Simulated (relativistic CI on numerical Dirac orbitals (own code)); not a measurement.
Method of calculation: Dirac-Coulomb-Breit CI, KLI orbitals optimised for each configuration, model QED, unscaled Slater integrals (own radial code, finite nucleus).

Configurations in the expansion (outside the closed core [Ne]): 3s²3p⁶3d⁸, 3s²3p⁵3d⁹, 3s²3p⁴3d¹⁰, 3s3p⁶3d⁹, 3p⁶3d¹⁰, 3s3p⁵3d¹⁰, 3s²3p⁶3d⁷4s, 3s²3p⁶3d⁷4p, 3s²3p⁶3d⁷4d, 3s²3p⁴3d⁹4s, 3s²3p⁵3d⁸4s, 3s²3p⁶3d⁷4f, 3s²3p⁶3d⁶4s², 3s²3p⁴3d⁹4p, 3s²3p⁵3d⁸4p, 3s²3p⁴3d⁹4d, 3s²3p⁶3d⁶4s4p, 3s3p⁵3d⁹4s, 3s²3p⁶3d⁶4s4d, 3s²3p⁵3d⁸4d, 3s²3p⁶3d⁷5s, 3s²3p⁶3d⁶4p², 3s²3p⁵3d⁷4s², 3s²3p⁵3d⁸4f, 3s²3p⁶3d⁷5p, 3s3p⁵3d⁹4p, 3s²3p⁶3d⁶4p4d, 3s3p⁶3d⁸4s, 3s²3p⁵3d⁷4s4p, 3s²3p⁶3d⁷5d, 3s²3p⁶3d⁷5f, 3s3p⁵3d⁹4d, 3s²3p⁶3d⁷5g, 3s3p⁶3d⁸4p, 3s²3p⁴3d⁸4s², 3p⁶3d⁹4s. Levels of other configurations are missing.

At this charge energies of transitions that change n are usually good to better than 1 %, and those within a shell (Δn = 0) to a few per cent.

Outline of the computed level scheme of Ds LXXXV. Lowest level of each configuration: 3s²3p⁶3d⁸ ³F4 at 0.00 eV; 3s²3p⁵3d⁹ ³F°4 at 1064.18 eV; 3s²3p⁴3d¹⁰ ³P2 at 2182.11 eV; 3s²3p⁶3d⁷4s ⁵F5 at 3977.36 eV; 3s3p⁶3d⁹ ³D3 at 4028.06 eV; 3s²3p⁶3d⁷4p ³F°4 at 4169.84 eV.

Some strong electric-dipole decays among the lowest 45 levels: 3s²3p⁵3d⁹ ³D°1 → 3s²3p⁶3d⁸ ³F2 (1.6e+14 s⁻¹); 3s²3p⁵3d⁹ ³F°3 → 3s²3p⁶3d⁸ ¹G4 (1.3e+14 s⁻¹); 3s3p⁶3d⁹ ³D3 → 3s²3p⁵3d⁹ ³F°4 (1.2e+14 s⁻¹); 3s²3p⁵3d⁹ ³F°2 → 3s²3p⁶3d⁸ ³F2 (9.0e+13 s⁻¹); 3s3p⁶3d⁹ ¹D2 → 3s²3p⁵3d⁹ ¹D°2 (7.9e+13 s⁻¹); 3s²3p⁵3d⁹ ³P°2 → 3s²3p⁶3d⁸ ³P2 (7.1e+13 s⁻¹); 3s3p⁶3d⁹ ¹D2 → 3s²3p⁵3d⁹ ³D°3 (6.9e+13 s⁻¹); 3s²3p⁵3d⁹ ³P°2 → 3s²3p⁶3d⁸ ³F3 (6.0e+13 s⁻¹).

LS names give the leading component of a level, which can be under half, so a name can repeat, a term be missing and a line seem to break the LS rules.

Cost: the run behind this took 15 s (wall time) on one thread (processor not recorded).
